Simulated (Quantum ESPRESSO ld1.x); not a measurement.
All-electron atom: the neptunium ion Np90+ in [He] 2s1. Method: Dirac Kohn-Sham, LDA (Slater exchange, Perdew-Zunger correlation), spin-unpolarised, spherical densities, point nucleus; computed with ld1.x of Quantum ESPRESSO 7.5.

Unscreened Slater integrals over Kohn-Sham orbitals (cm^-1). Large and small components are both included.

| integral | value |
|---|---|
| F0(2s1/2,2s1/2) | 3743000 |
| F0(2s1/2,1s1/2) | 5516100 |
| G0(2s1/2,1s1/2) | 758730 |
| F0(1s1/2,1s1/2) | 1.5787e+07 |

Time and hardware: the calculation behind this took 0.77 s (wall time) on one thread (processor not recorded).
